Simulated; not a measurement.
The numbers below are computed, except where a source is named.
All-electron atom: Am59+ in [Kr].

Code: a radial shooting solver on a logarithmic mesh with Libxc functionals. Model: non-relativistic Kohn-Sham, LB94 model potential, spin-polarised, spherical densities, point nucleus; relativity is left out, which matters for an element this heavy.

Energy parts (eV):
part                   energy
kinetic             678145.25
electron-nucleus  -1467140.84
Hartree             120137.57
(The LB94 potential has no energy functional, so no total or exchange-correlation energy is given.)

Orbitals (lengths in bohr, moments of r in powers of bohr):
| orbital | occ. | eigenvalue (eV) | <r^4> |
|---|---|---|---|
| 1s | 2 | -111032.4 | 2.870e-07 |
| 2s | 2 | -22197.22 | 0.00004426 |
| 2p | 6 | -21624.41 | 0.00002734 |
| 3s | 2 | -8025.669 | 0.001294 |
| 3p | 6 | -7752.269 | 0.001109 |
| 3d | 10 | -7252.182 | 0.0006890 |
| 4s | 2 | -3996.493 | 0.01643 |
| 4p | 6 | -3871.732 | 0.01577 |
| 4d | 0 | -3653.740 | 0.01371 |
| 5s | 0 | -2408.257 | 0.1153 |

The highest occupied level is 4p at -3871.7 eV. Summed over all electrons, <r^2> = 1.315 bohr^2, which gives a Langevin (diamagnetic) susceptibility term of -1.04 x 10^-6 cm^3/mol. The electron density at the nucleus is 6.206e+05 e/bohr^3.

The calculation behind this needed 0.14 s of wall time on one thread (processor not recorded).
